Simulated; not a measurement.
Geometry optimisation, RKS PBE0/def2-SVP.

The input (input.yaml):

```yaml
crystal:
  periodic: [false, false, false]
  atoms:
    - { symbol: Al, position_ang: [-0.073408, 0.159774, 0.210391] }
    - { symbol: C, position_ang: [0.085215, 0.136638, 2.163101] }
    - { symbol: H, position_ang: [-0.836506, -0.318754, 2.565844] }
    - { symbol: H, position_ang: [0.910657, -0.551612, 2.417495] }
    - { symbol: C, position_ang: [0.32801, 1.501948, 2.815366] }
    - { symbol: H, position_ang: [0.41099, 1.423712, 3.911563] }
    - { symbol: H, position_ang: [1.259553, 1.96775, 2.456226] }
    - { symbol: H, position_ang: [-0.490467, 2.20939, 2.606616] }
    - { symbol: F, position_ang: [1.263255, 0.163098, -0.777326] }
    - { symbol: F, position_ang: [-1.535829, 0.264969, -0.571282] }
    - { symbol: H, position_ang: [-0.29035, -2.525896, 0.791105] }
    - { symbol: H, position_ang: [-0.18822, -1.984718, 1.256601] }
basis:
  gaussian: { orbitals: def2-SVP }
hamiltonian:
  xc: pbe0
relax:
  f_tol: 0.03
  max_steps: 50
```

Run as:

```bash
$ dft run input.yaml --threads 4 --pin off --max-ram 5120MiB --backend cpu --events-out ev --progress --plain --runs-dir out
```

Where does it end, and by what steps?

The forces met the threshold. After 17 steps the energy has fallen by 0.217 eV; H12 moved furthest, 0.81 Å.

```csv
step,energy less start (eV),largest force component (eV/Å),accepted
0,0.0000,1.258,yes
1,-0.0897,0.405,yes
2,-0.1101,0.933,yes
3,-0.1497,0.317,yes
4,-0.1747,0.134,yes
5,-0.1689,0.633,no
6,-0.1834,0.231,yes
7,-0.1865,0.162,yes
8,-0.1772,0.942,no
9,-0.1923,0.105,yes
10,-0.1961,0.402,yes
11,-0.2076,0.109,yes
12,-0.2116,0.270,yes
13,-0.2115,0.434,no
14,-0.2146,0.054,yes
15,-0.2167,0.050,yes
16,-0.2172,0.054,yes
17,-0.2174,0.007,yes
```

```xyz
12
Properties=species:S:1:pos:R:3
Al -0.035 -0.079 0.428
C 0.113 0.184 2.344
H -0.798 -0.235 2.809
H 0.946 -0.449 2.701
C 0.323 1.630 2.808
H 0.404 1.701 3.905
H 1.244 2.066 2.390
H -0.511 2.284 2.507
F 1.311 -0.142 -0.551
F -1.499 -0.017 -0.369
H -0.687 -2.186 0.321
H 0.033 -2.310 0.553
```

Whether the end is a true minimum wasn't checked by a vibrational analysis.

Time of the run: 25 s on 4 threads of Arm Neoverse V2 (shared host), peak memory 0.24 GiB.
